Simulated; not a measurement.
The numbers below are computed, except where a source is named.
Sg, configuration [Rn] 5f14 6d4 7s2 (the NIST ground configuration). Code: a radial shooting solver on a logarithmic mesh with Libxc functionals. Model: scalar-relativistic Kohn-Sham, r2SCAN, spin-unpolarised, spherical densities, finite nucleus; meta-GGA in the generalised Kohn-Sham scheme; Fermi nuclear charge, rms radius 5.97 fm (estimated from 0.836 A^(1/3) + 0.57 fm).

Local quantities along the radius. ELF = 1/(1 + alpha^2) is the electron localisation function; alpha = (tau - tau_W)/tau_unif compares the Pauli kinetic energy density with that of the uniform gas; -r V(r) is the screened charge that the Kohn-Sham potential presents (atomic units); r v_xc is r times the local exchange-correlation potential (hartree bohr, multiplicative part alone); 4 pi r^2 rho is in e/bohr. tau is taken from the large components.

r (bohr)	ELF	alpha	-r V(r)	r v_xc	4 pi r^2 rho
0.001216	1.000	0.02180	105.1	-0.2465	59.69
0.001675	0.999	0.02907	104.7	-0.2936	81.34
0.002288	0.998	0.04103	104.2	-0.3480	105.9
0.00315	0.996	0.06362	103.5	-0.4118	131.7
0.004304	0.988	0.1084	102.6	-0.4812	152.4
0.00588	0.958	0.2088	101.4	-0.5588	162.2
0.008097	0.826	0.4596	99.85	-0.6237	156.8
0.01106	0.512	0.9764	97.74	-0.5508	142.9
0.01523	0.334	1.411	95.15	-0.6431	140.3
0.02081	0.491	1.019	91.95	-0.7803	167.7
0.02866	0.727	0.6135	87.90	-0.9960	209.5
0.03916	0.700	0.6551	82.96	-1.081	212.3
0.05349	0.401	1.221	76.97	-1.018	177.7
0.07367	0.454	1.097	69.98	-1.216	186.8
0.1006	0.697	0.6589	62.30	-1.533	215.3
0.1386	0.448	1.110	53.37	-1.363	163.3
0.1893	0.436	1.136	44.49	-1.542	149.0
0.2607	0.709	0.6407	35.52	-1.885	156.8
0.3562	0.382	1.272	27.07	-1.428	83.96
0.4866	0.475	1.051	19.93	-1.628	62.80
0.6702	0.621	0.7820	13.43	-1.766	55.47
0.9156	0.465	1.072	8.486	-1.552	31.51
1.261	0.499	1.002	5.179	-1.431	16.29
1.723	0.396	1.235	3.061	-1.165	7.208
2.372	0.313	1.481	1.846	-1.027	3.110
3.241	0.402	1.220	1.214	-0.9455	1.439
4.427	0.250	1.730	0.6442	-0.5895	0.4435
6.097	0.031	5.620	0.3236	-0.3180	0.06360
8.329	0.001	37.10	0.1513	-0.1510	0.004106

On this mesh the ELF has minima near r = 0.015, 0.063, 0.16, 0.42, 2.4 bohr, which separate the shells, and maxima near 0.033 (0.75), 0.10 (0.70), 0.26 (0.71), 0.57 (0.64), 1.3 (0.50), 3.2 (0.40).

Cost: the calculation behind this took 0.19 s on one thread (processor not recorded).
